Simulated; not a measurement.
Reactions of CH₇NSi₂ (`[SiH3]C1N[SiH2]1`).

Computed with an electronic-structure code on PBE0-D4/def2-TZVP structures; ΔE is electronic, products minus reactants. CCSD(T)/CBS is the MP2 limit (def2-TZVPP, def2-QZVPP) plus CCSD(T) − MP2 in def2-TZVPP, frozen cores. This one scheme is used for every species. DFT in def2-TZVPP. Scalar relativity is left out up to krypton. One conformer a species, not always the lowest.

```tsv
reaction	PBE0-D4 (kJ/mol)	B2PLYP (kJ/mol)	CCSD(T)/CBS(def2) (kJ/mol)
`[SiH3]C1N[SiH2]1` + `C[CH2][AlH2]` → `C[CH2][AlH][SiH3]` + `C1N[SiH2]1`	-13	-3	-2
`[SiH3]C1N[SiH2]1` + `[OH][Zn][O][SiH3]` → `[SiH3][O][Zn][O][SiH3]` + `C1N[SiH2]1`	-92	-106	-100
`[SiH3]C1N[SiH2]1` + `OCO` → `OCO[SiH3]` + `C1N[SiH2]1`	-61	-75	-68
`[SiH3]C1N[SiH2]1` + H₂S → `SC1N[SiH2]1` + SiH₄	36	36	40
`[SiH3]C1N[SiH2]1` + `CB(C)N` → `CB(C)N[SiH3]` + `C1N[SiH2]1`	-28	-34	-33
`[SiH3]C1N[SiH2]1` + `N=CCF` → `FC/C=N\[SiH3]` + `C1N[SiH2]1`	-17	-24	-18
```

Largest T1 diagnostic: 0.016, for `[OH][Zn][O][SiH3]`.

Wall-clock times of runs on species here: PBE0-D4/def2-TZVP vibrational analysis (12 runs), 2.9 s to 4.8 min each. They ran on 2 to 4 threads of various AMD EPYC and Arm Neoverse processors (where recorded), plus one NVIDIA H100 GPU for one of the runs. Some shared hosts and GPUs; development build.
